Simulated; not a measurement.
## Relaxing a trial structure of CH3BrSi2

The starting geometry of this gas-phase singlet was optimised with GFN2-xTB; its bonds are those of `[Si]=C[SiH2]Br`.

```csv
atom,x (Å),y (Å),z (Å)
C,0.3607,1.2661,-0.0720
Br,2.6656,0.5445,2.1740
Si,-0.8687,1.2762,-1.3490
Si,1.3057,-0.2008,0.5465
H,0.6073,2.2051,0.4151
H,0.5174,-1.2456,1.2066
H,2.2245,-0.8297,-0.4072
```

Problem. Predict what it relaxes into with r2SCAN-D4/def2-SVP.

Solution. A new bond forms, giving a structure with H6 bridging Si3 and Si4, given below by its coordinates. Distances that change by over a tenth: Si3–H6 (3.85 → 1.82 Å). Contacts that close: Si3–Si4 (3.24 → 2.52 Å).

The energy falls by 0.41 eV over 25 steps:

```csv
step,E − E(last) (eV)
1,0.412
4,0.308
6,0.294
9,0.224
12,0.153
14,0.136
17,0.102
20,0.016
22,0.000
25,0.000
```

Final geometry (Å):

| atom | x (Å) | y (Å) | z (Å) |
| --- | --- | --- | --- |
| C | 0.6194 | 1.4077 | -0.2773 |
| Br | 2.2238 | 0.2396 | 2.6236 |
| Si | -0.9129 | 0.5477 | -0.1337 |
| Si | 1.4763 | 0.0678 | 0.5235 |
| H | 0.9083 | 2.3865 | -0.6624 |
| H | 0.1009 | -0.7641 | 0.6104 |
| H | 2.3966 | -0.8695 | -0.1700 |

The end wasn't checked by frequencies. Run with an electronic-structure code, 3.5 min on 1 thread of AMD EPYC (Zen 3), with other jobs on the host.
